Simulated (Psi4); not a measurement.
triplet silylene (H₂Si), triplet, at a GFN2-xTB geometry.

Input for Psi4:
```
memory 2 GB

molecule mol {
0 3
Si   -0.006391   -0.001951    0.085235
H     0.045667    1.283842   -0.567511
H     0.043812   -1.256535   -0.625785
}

set {
  basis 6-311g**
  reference uks
  scf_type pk
  puream true
  d_convergence 1e-8
  dft_radial_points 99
  dft_spherical_points 590
}

energy('cam-b3lyp')
print_variables()
```

Task: Predict the nuclear repulsion energy from CAM-B3LYP/6-311G** run with Psi4.

Result: 10.4769 Eh

Task: Give the total energy at the level CAM-B3LYP/6-311G**.

Result: -290.585172 Ha

Task: Predict the <S^2> from CAM-B3LYP/6-311G**.

Result: 2.002

Task: What dipole moment does CAM-B3LYP/6-311G** give?

Result: 0.01 D

Task: What number of basis functions does CAM-B3LYP/6-311G** give?

Result: 38

These values belong to the state on which the SCF converged, which isn't shown to be the lowest.
